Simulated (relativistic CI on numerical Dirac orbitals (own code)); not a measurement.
# U⁵⁺: N4,5 absorption edge

Computed with this model: Dirac-Coulomb-Breit CI, KLI orbitals optimised for each configuration, a model potential for QED, valence Slater integrals scaled by 0.9, multiplet model of core-to-valence dipole absorption; configurations [Rn] 5f → [Kr] 4d9 4f14 5s2 5p6 5d10 5f2 6s2 6p6; 300 K; Lorentzian 4.5 eV and Gaussian 0.5 eV FWHM. Energies are those of the free ion, without screening or charge transfer. The branching ratio is the share of the lower-energy edge in the whole absorption, uncertain by about 0.02 where the edges overlap. S is read from ⟨S²⟩ = S(S + 1).

Case free ion, the dichroism is that of the ground state at zero temperature, magnetised by magnetic field 10 T along z. The dichroism I(Δm = −1) − I(Δm = +1), over the sum of the three polarisations, integrates to -0.0005 on the lower edge and -0.0626 on the upper edge. The branching ratio is 0.685.

(1) Use the orbital sum rule with 13 holes to get ⟨Lz⟩.

Results:

(1) For a d → f edge ⟨Lz⟩ = 3 × n_h × (sum of both integrals) in this sign convention = -2.46; the ground state itself has ⟨Lz⟩ = -2.86 and ⟨Sz⟩ = 0.36. The rule assumes one radial integral for both edges, which relativistic orbitals only approach.
